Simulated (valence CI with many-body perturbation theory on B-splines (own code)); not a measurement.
Results of a calculation; reference values are marked as such.
**Hyperfine factors and g values of Lv82+**

Level of theory: valence CI with perturbative core correlation (CI+MBPT): six valence electrons over a frozen Dirac-Fock core [Ar] 3d10, a basis of 9 s, 9 p, 8 d, 6 f, 3 g, 1 h functions for each j, with the one-electron correlation potential Σ1 (screened to all orders), the two-electron term Σ2, the three-electron term Σ3, Breit, model QED; selected single and double excitations, second order for the rest, scaled by the run's own slope (own B-spline code, finite nucleus).

The last digits are not significant, and no measured levels were compared; by estimate large intervals hold to a few tenths of a per cent, small ones and those within an open d or f shell to about a per cent. Among the levels kept, up to 750 cm⁻¹ of a level comes from second order outside the variational space, and about a tenth of that is noise between levels of different J, which matters for small intervals. The start configuration was taken from a lighter ion of the sequence.

A/g_I is the dipole constant over the nuclear g factor μ/I (μ in nuclear magnetons, uniformly magnetised nucleus), B/Q the quadrupole constant per barn. Both hold the static response of the core; the bare values leave it out. Large factors of s and p1/2 electrons are usually good to 5 to 10 %; those of open d and f shells near neutrality can be off by tens of per cent, and small factors of p3/2, d and f electrons come from cancelling terms and can be off by a factor of two or in sign, in half-filled shells by more. B is blank for J = 1/2, where it vanishes, and for nearly pure S terms. Energies count from the lowest level. Levels with J = 0 are left out.

Levels are named by their leading jj configuration (3d3/2^4 stands for four electrons in 3d with j = 3/2), which in mixed levels can hold well under half, so a name can repeat and another be missing.

```csv
Level,E (eV),g,A/g_I (MHz),A/g_I bare,B/Q (MHz/b),B/Q bare
(4s^2 4p1/2^2 4p3/2^2) J=2,0.0,1.320,335000,321000,27200,26700
(4s^2 4p1/2^2 4p3/2 4d3/2) J=2,315.4,1.044,259000,253000,-8000,-7830
(4s^2 4p1/2^2 4p3/2 4d3/2) J=1,323.2,1.069,255000,248000,-393000,-385000
(4s^2 4p1/2^2 4p3/2 4d3/2) J=3,323.4,1.061,258000,251000,972000,952000
(4s^2 4p1/2^2 4p3/2 4d5/2) J=4,518.0,1.238,163000,159000,948000,926000
(4s^2 4p1/2^2 4p3/2 4d5/2) J=2,527.9,1.208,87100,86400,-551000,-540000
(4s^2 4p1/2^2 4p3/2 4d5/2) J=3,546.0,1.216,142000,139000,-98000,-96300
(4s^2 4p1/2^2 4p3/2 4d5/2) J=1,553.6,1.070,-145000,-133000,119000,116000
(4s^2 4p1/2^2 4d3/2^2) J=2,637.2,0.773,183000,184000,441,400
(4s^2 4p1/2^2 4d3/2 4d5/2) J=3,845.5,1.060,99400,100000,4630,3330
(4s^2 4p1/2^2 4d3/2 4d5/2) J=4,847.8,1.030,118000,118000,432000,422000
(4s^2 4p1/2^2 4d3/2 4d5/2) J=2,853.7,1.122,72200,73000,-126000,-125000
(4s^2 4p1/2^2 4d3/2 4d5/2) J=1,859.8,1.492,-28400,-27800,50300,49000
(4s^2 4p1/2^2 4p3/2 4f5/2) J=3,872.5,0.985,117000,117000,-163000,-162000
(4s^2 4p1/2^2 4p3/2 4f5/2) J=2,877.9,0.920,60600,64800,-523000,-513000
(4s^2 4p1/2^2 4p3/2 4f5/2) J=1,880.9,0.482,-192000,-171000,89700,86400
(4s^2 4p1/2^2 4p3/2 4f5/2) J=4,890.5,1.049,136000,136000,649000,632000
(4s^2 4p1/2^2 4p3/2 4f7/2) J=5,941.5,1.188,114000,112000,844000,817000
(4s^2 4p1/2^2 4p3/2 4f7/2) J=3,942.1,1.137,20800,22900,-659000,-651000
(4s^2 4p1/2^2 4p3/2 4f7/2) J=4,944.2,1.154,84000,82800,-241000,-242000
(4s^2 4p1/2^2 4p3/2 4f7/2) J=2,956.9,1.036,-134000,-124000,243000,232000
(4s^2 4p1/2^2 4d5/2^2) J=4,1069.2,1.178,63500,64100,102000,99100
(4s^2 4p1/2^2 4d5/2^2) J=2,1074.2,1.187,60900,61600,-67600,-65500
(4s^2 4p1/2 4p3/2^3) J=1,1165.7,1.488,-2830000,-2780000,-419000,-410000
(4s^2 4p1/2 4p3/2^3) J=2,1172.9,1.147,3510000,3420000,-866000,-847000
(4s^2 4p1/2^2 4d3/2 4f5/2) J=4,1179.8,0.820,90600,94600,188000,181000
(4s^2 4p1/2^2 4d3/2 4f5/2) J=2,1186.9,0.823,48700,54300,-106000,-106000
(4s^2 4p1/2^2 4d3/2 4f5/2) J=3,1200.6,0.816,76500,80900,-26400,-29000
(4s^2 4p1/2^2 4d3/2 4f5/2) J=1,1211.9,0.877,-78200,-67800,23000,21200
(4s^2 4p1/2^2 4d3/2 4f7/2) J=4,1257.9,1.058,52800,54500,-47700,-54100
(4s^2 4p1/2^2 4d3/2 4f7/2) J=3,1263.8,1.135,20800,23000,-123000,-127000
(4s^2 4p1/2^2 4d3/2 4f7/2) J=5,1267.4,1.028,68500,70100,177000,165000
(4s^2 4p1/2^2 4d3/2 4f7/2) J=2,1271.1,1.301,-60300,-57500,56800,50300
```

Run time: the run behind this needed 10 min on one thread of Intel Xeon at 2.3 GHz. The host was shared, so the time is rough.
